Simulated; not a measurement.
The numbers below are computed, except where a source is named.
Mo IV, 39 electrons, occupied as [Kr] 4d2.5 5s0.5 (fractional occupations, a model configuration). Level of theory: Dirac Kohn-Sham, B86b exchange with PBE correlation, spin-unpolarised, spherical densities, finite nucleus; open shells are shared between the two j in proportion to 2j + 1; Fermi nuclear charge, rms radius 4.4091 fm (a radial shooting solver on a logarithmic mesh with Libxc functionals).

Radial electron density D(r) = 4 pi r^2 rho(r):

```
   r/bohr * D(r) (the largest magnitude, 63.9, reaches the edge; | marks zero)
 0.005582 |            *
 0.007445 |                  *
 0.009851 |                          *
  0.01303 |                                  *
  0.01725 |                                         *
  0.02282 |                                             *
  0.03044 |                                            *
  0.04027 |                                        *
  0.05328 |                                      *
   0.0705 |                                            *
  0.09328 |                                                     *
   0.1234 |                                                      *
   0.1646 |                                          *
   0.2178 |                                  *
   0.2882 |                                       *
   0.3813 |                                         *
   0.5045 |                          *
   0.6675 |            *
   0.8903 |         *
    1.178 |        *
    1.559 |    *
    2.062 | *
    2.729 |*
    3.611 *
    4.816 *
    6.372 *
```

D(r) has 4 maxima, at r = 0.0247, 0.109, 0.341, 0.957 bohr, and minima at 0.0500, 0.220, 0.862 bohr, inside which lie 2.06, 11.09, 29.49 electrons.

The calculation behind this took 0.14 s on one thread (processor not recorded).
